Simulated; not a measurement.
Kinetic energies: the exact non-interacting value of the Kohn-Sham orbitals and orbital-free approximations, as 100 (|E| - |E exact|)/|E exact|, negative where the magnitude is too small. Species: Pm31+ [Ar] 3d10 4s2; Ac3+ [Rn]; Pd [Kr] 4d10; Cn [Rn] 5f14 6d10 7s2. All-electron calculation, non-relativistic Kohn-Sham, r2SCAN, spin-polarised, spherical densities, point nucleus; meta-GGA in the generalised Kohn-Sham scheme. Program: a radial shooting solver on a logarithmic mesh with Libxc functionals. Every spin shell is full or empty, so the densities are truly spherical. Functionals are evaluated on that one density, not self-consistently.

| functional | Pm31+ | Ac3+ | Pd | Cn |
|---|---|---|---|---|
| exact (hartree) | 9145.92 | 23720.6 | 4938.13 | 40936.9 |
| Thomas-Fermi | -5.15 | -4.44 | -5.41 | -4.13 |
| von Weizsacker | -58.44 | -65.83 | -57.27 | -68.39 |
| TF + vW | +36.41 | +29.73 | +37.31 | +27.48 |
| TF + vW/9 | -0.53 | -0.64 | -0.67 | -0.62 |
| TF + vW/5 | +3.16 | +2.39 | +3.13 | +2.19 |
| APBEK | +0.25 | +0.07 | +0.14 | +0.06 |
| revAPBEK | +0.43 | +0.20 | +0.33 | +0.17 |
| Perdew 92 | -0.52 | -0.64 | -0.66 | -0.61 |
| Thakkar | -0.45 | -0.79 | -0.53 | -0.86 |
| Pearson | -0.83 | -0.78 | -0.93 | -0.73 |
| LKT | +19.43 | +15.31 | +19.84 | +14.04 |
| PG1 | +15.34 | +11.93 | +15.61 | +10.91 |
| DePristo-Kress | +0.02 | -0.18 | -0.07 | -0.19 |
| Ernzerhof | -0.23 | -0.45 | -0.37 | -0.44 |

Cost: 4 timed runs behind this took 0.16 to 0.39 s of wall time each, on one thread (processor not recorded).
